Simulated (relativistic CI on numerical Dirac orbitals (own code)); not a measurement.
## Radial parameters of Bk⁹¹⁺

Calculated at this level of theory: Dirac-Coulomb-Breit CI, separate exchange-only KLI orbitals for each configuration, QED by a radiative potential, unscaled Slater integrals (own radial code, finite nucleus).

Slater integrals F^k, G^k are unscaled and averaged over j, outside the closed core 1s2; ζ comes from projecting the Hamiltonian with its Breit term on Σ l·s of the shell.

- 2s2 2p2: F^2(2p,2p) = 1.9329e+06, ζ(2p) = 2.8361e+07 cm⁻¹; <r>(2p) = 0.04719, <r^2>(2p) = 0.002761 (bohr units).
- 2s 2p3: F^2(2p,2p) = 1.9322e+06, G^1(2s,2p) = 2.164e+06, ζ(2p) = 2.834e+07 cm⁻¹; <r>(2s) = 0.05059, <r^2>(2s) = 0.003097, <r>(2p) = 0.04721, <r^2>(2p) = 0.002764 (bohr units).
- 2p4: F^2(2p,2p) = 1.9306e+06, ζ(2p) = 2.8319e+07 cm⁻¹; <r>(2p) = 0.04725, <r^2>(2p) = 0.002768 (bohr units).

Averages of the first 10 configurations, taken without configuration mixing, which lowers the lowest level and can move excited configurations by several eV; other configurations of the list can lie among them:

```csv
Configuration,Parity,States,Average energy above the lowest level (eV)
2s2 2p2,even,15,6985.9
2s 2p3,odd,40,10989.8
2p4,even,15,15084.8
2s2 2p 3s,odd,12,23883.9
2s2 2p 3p,even,36,25074.0
2p3 3s,odd,40,31901.4
2s2 2p 3d,odd,60,25910.8
2p3 3p,even,120,33070.4
2p3 3d,odd,200,33908.8
2s 2p2 3s,even,60,27846.9
```

The run behind this took 2.1 s on one thread (processor not recorded).
